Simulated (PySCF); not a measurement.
C2H6Cl2Si (SMILES C[Si](C)(Cl)Cl), singlet, at a GFN2-xTB geometry; PBE/3-21G (PySCF).

A correct input:

The PySCF input:
```python
from pyscf import gto, scf, dft

mol = gto.Mole()
mol.atom = '''
    C     1.394125   -1.534701   -0.233123
    Si   -0.022803   -0.299233    0.052260
    C    -1.598224   -1.143546    0.700870
    Cl    0.580086    1.101449    1.397209
    Cl   -0.447480    0.638645   -1.701110
    H     1.116935   -2.290885   -0.961479
    H     2.285294   -1.034511   -0.603397
    H     1.663628   -2.044661    0.686909
    H    -2.396331   -0.422537    0.857866
    H    -1.963340   -1.888237   -0.000041
    H    -1.416647   -1.642013    1.648346
'''
mol.basis = '3-21g'
mol.charge = 0
mol.spin = 0
mol.verbose = 5
mol.build()

mf = dft.RKS(mol)
mf.xc = 'pbe'
mf.kernel()
```

It converges to -1282.76876 Eh.

Edit:
```diff
 mol.atom = '''
-    C     1.394125   -1.534701   -0.233123
-    Si   -0.022803   -0.299233    0.052260
-    C    -1.598224   -1.143546    0.700870
-    Cl    0.580086    1.101449    1.397209
-    Cl   -0.447480    0.638645   -1.701110
-    H     1.116935   -2.290885   -0.961479
-    H     2.285294   -1.034511   -0.603397
-    H     1.663628   -2.044661    0.686909
-    H    -2.396331   -0.422537    0.857866
-    H    -1.963340   -1.888237   -0.000041
-    H    -1.416647   -1.642013    1.648346
+C     1.39412504   -1.53470091   -0.23312337
+Si   -0.02280346   -0.29923318    0.05226009
+C    -1.59822436   -1.14354604    0.70087042
+Cl    0.58008648    1.10144890    1.39720879
+Cl   -0.44748036    0.63864468
+H     1.11693539   -2.29088516   -0.96147875
+H     2.28529446   -1.03451143   -0.60339701
+H     1.66362802   -2.04466112    0.68690871
+H    -2.39633076   -0.42253728    0.85786579
+H    -1.96333966   -1.88823681   -0.00004098
+H    -1.41664703   -1.64201277    1.64834648
 '''
```

### Question
Predict the outcome of the edited job.

### Answer
The z coordinate of atom 5 was lost. The program stops before any SCF cycle: `ValueError: Coordinates error in Cl   -0.44748036    0.63864468`.

Edit:
```diff
 mf.xc = 'pbe'
+mf.grids.level = 0
 mf.kernel()
```

### Question
Predict the outcome of the edited job.

### Answer
grids.level = 0 is too coarse. The run ends without an error, but with the wrong result: -1282.66495 Eh against -1282.76876 Eh for the correct input (65.1 kcal/mol).

Edit:
```diff
 mf.xc = 'pbe'
+mf.disp = 'd3-bj'
 mf.kernel()
```

### Question
What does the program do after this edit?

### Answer
The dispersion key is misspelt. The program stops before any SCF cycle: `ValueError: Unknown dispersion version d3-bj.`.

Edit:
```diff
 mf.xc = 'pbe'
+mf.max_cycles = 200
+mf.conv_tol = 1e-2
 mf.kernel()
```

### Question
What happens when this is run?

### Answer
mf.max_cycles is no attribute (max_cycle is), and conv_tol is loose. The run ends without an error, but with the wrong result: -1282.76856 Eh against -1282.76876 Eh for the correct input (0.125 kcal/mol).
